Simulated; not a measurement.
Species: Se I. Configuration: [Ar] 3d10 4s2 4p4.

All-electron calculation, Dirac Kohn-Sham, PBE, spin-unpolarised, spherical densities, point nucleus; open shells are shared between the two j in proportion to 2j + 1; speed of light set to 116.481 atomic units (0.85 times the physical value, a model run). Program: a radial shooting solver on a logarithmic mesh with Libxc functionals.

Energy parts (Ry):
part                        energy
total                  -4883.43639
kinetic                 5049.89170
electron-nucleus      -11837.20873
Hartree                 2080.64567
exchange-correlation    -176.76503

Orbitals (lengths in bohr, moments of r in powers of bohr; <r^-3> diverges for s and p1/2):
[
 {"orbital": "1s1/2", "occ.": "2", "eigenvalue (Ry)": "-924.6947", "<r^4>": "0.00001723", "<r^-3>": "-", "small-component weight": "2.11e-02"},
 {"orbital": "2s1/2", "occ.": "2", "eigenvalue (Ry)": "-119.3962", "<r^4>": "0.003440", "<r^-3>": "-", "small-component weight": "4.16e-03"},
 {"orbital": "2p1/2", "occ.": "2", "eigenvalue (Ry)": "-107.0646", "<r^4>": "0.002378", "<r^-3>": "-", "small-component weight": "4.15e-03"},
 {"orbital": "2p3/2", "occ.": "4", "eigenvalue (Ry)": "-102.7555", "<r^4>": "0.002637", "<r^-3>": "1188", "small-component weight": "4.02e-03"},
 {"orbital": "3s1/2", "occ.": "2", "eigenvalue (Ry)": "-15.90328", "<r^4>": "0.2234", "<r^-3>": "-", "small-component weight": "9.88e-04"},
 {"orbital": "3p1/2", "occ.": "2", "eigenvalue (Ry)": "-11.69616", "<r^4>": "0.2631", "<r^-3>": "-", "small-component weight": "9.16e-04"},
 {"orbital": "3p3/2", "occ.": "4", "eigenvalue (Ry)": "-11.08853", "<r^4>": "0.2906", "<r^-3>": "169.2", "small-component weight": "8.81e-04"},
 {"orbital": "3d3/2", "occ.": "4", "eigenvalue (Ry)": "-3.91836", "<r^4>": "0.5532", "<r^-3>": "20.55", "small-component weight": "7.09e-04"},
 {"orbital": "3d5/2", "occ.": "6", "eigenvalue (Ry)": "-3.82771", "<r^4>": "0.5755", "<r^-3>": "19.66", "small-component weight": "6.99e-04"},
 {"orbital": "4s1/2", "occ.": "2", "eigenvalue (Ry)": "-1.28722", "<r^4>": "22.05", "<r^-3>": "-", "small-component weight": "1.34e-04"},
 {"orbital": "4p1/2", "occ.": "1.33333", "eigenvalue (Ry)": "-0.50379", "<r^4>": "67.33", "<r^-3>": "-", "small-component weight": "8.54e-05"},
 {"orbital": "4p3/2", "occ.": "2.66667", "eigenvalue (Ry)": "-0.46506", "<r^4>": "76.94", "<r^-3>": "10.76", "small-component weight": "8.06e-05"}
]

The highest occupied level is 4p3/2 at -6.328 eV. The density falls to 0.001 e/bohr^3 at r = 4.28 bohr.

The calculation behind this took 0.12 s (wall time) on one thread (processor not recorded).
